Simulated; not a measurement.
Gas-phase electronic energies from the program, PBE0-D4/def2-TZVP geometries. CCSD(T)/CBS is the MP2 limit (def2-TZVPP, def2-QZVPP) plus CCSD(T) − MP2 in def2-TZVPP, frozen cores. This one scheme is used for every species. Functionals use def2-TZVPP. One conformer a species, not always the lowest.

`O=C=[N][Al]([F])[Cl]` + `C[SiH](C)C` → `C[Si](C)(C)[Al]([F])[Cl]` + `N=C=O`  (formal exchange of groups at the Al–N bond)

Is it downhill or uphill in electronic energy at CCSD(T)/CBS, and by how much? (Best estimate.)

Computed: Uphill: ΔE = +31.8 kcal/mol.

What do these levels give: LDA (SPW92), PBE-QIDH, LC-ωPBE, CCSD(T)/def2-SVP, HF/def2-TZVPP, CCSD/CBS(def2)? (An estimate is asked.)

The program gave: LDA (SPW92) 25.6, PBE-QIDH 31.9, LC-ωPBE 31.3, CCSD(T)/def2-SVP 33.7, HF/def2-TZVPP 39.9, CCSD/CBS(def2) 33.1 kcal/mol.

Largest T1 diagnostic among the species: 0.018.

Leaving LDA and LC-ωPBE aside and taking each functional with its dispersion term where it has one, the values, not all of them listed here, spread over 9.2 kcal/mol, from PBE-D4 to BHLYP-D4. In def2-TZVPP, CCSD(T) changes the Hartree–Fock value by −7.8 kcal/mol (the triples alone add −1.4 kcal/mol) and MP2 changes it by −6.0 kcal/mol.

Wall times of runs on species here: PBE0-D4/def2-TZVP vibrational analysis (4 runs), 16 s to 4.1 min each. They ran on 2 to 4 threads (processor not recorded), plus one NVIDIA H100 GPU for one of the runs. Some shared GPUs; development build.
